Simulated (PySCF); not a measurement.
Adding and removing an electron: AtF

r²SCAN; basis At def2-SVP with ECP60, F def2-SVP; scalar-relativistic core potentials; PySCF 2.14. Neutral (UKS): singlet (closed shell), Re = 2.048 Å, ωe = 574 cm⁻¹, De = 2.65 eV, HOMO -6.73 eV, LUMO -4.45 eV.

AtF⁺ (UKS): doublet (π ↑), Re = 1.989 Å, ωe = 644 cm⁻¹. The energies at the minima are -362.27566 hartree for AtF and -361.90117 for AtF⁺.

Work out the adiabatic ionisation energy, without and with harmonic zero-point energies (1 hartree = 27.2114 eV, 1 eV = 8065.5 cm⁻¹), and the change of the bond length.

At r²SCAN: 0.37449 hartree = 10.190 eV between the minima; the zero-point term (644.0 − 574.0)/2 cm⁻¹ = +0.004 eV makes it 10.195 eV. Re changes by -5.9 pm against the neutral. Minus the HOMO energy is 6.73 eV, -3.46 eV from the value between the minima; self-interaction puts the Kohn–Sham level too high, less so with exact exchange. The electron leaves a π orbital, and the shorter bond of the ion fits an antibonding orbital, or a change in how ionic the bond is.

These are scalar-relativistic numbers at best; spin–orbit coupling would shift them, the dissociation energy most. States were picked by a PBE0 search and need not be the measured ground states.
